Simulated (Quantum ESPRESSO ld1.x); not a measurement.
All-electron atom: Po68+ in [Ne] 3s2 3p4. Calculated with ld1.x of Quantum ESPRESSO 7.5: Dirac Kohn-Sham, BLYP, spin-unpolarised, spherical densities, point nucleus; open shells are shared between the two j in proportion to 2j + 1.

Spin-orbit splittings of the eigenvalues, e(l+1/2) - e(l-1/2), with zeta = 2 splitting/(2l+1) and mean radii in bohr:

shell  occ.  splitting (eV)  zeta (eV)  <r> j=l-1/2  <r> j=l+1/2
2p        6               ?          ?      0.05236      0.06125
3p        4           667.8      445.2       0.1466       0.1601
3d        0           152.1      60.83       0.1365       0.1406

Estimate the 2p splitting.

Answer. 2508 eV (zeta = 1672 eV).

Cost: the calculation behind this needed 1.3 s of wall time on one thread (processor not recorded).
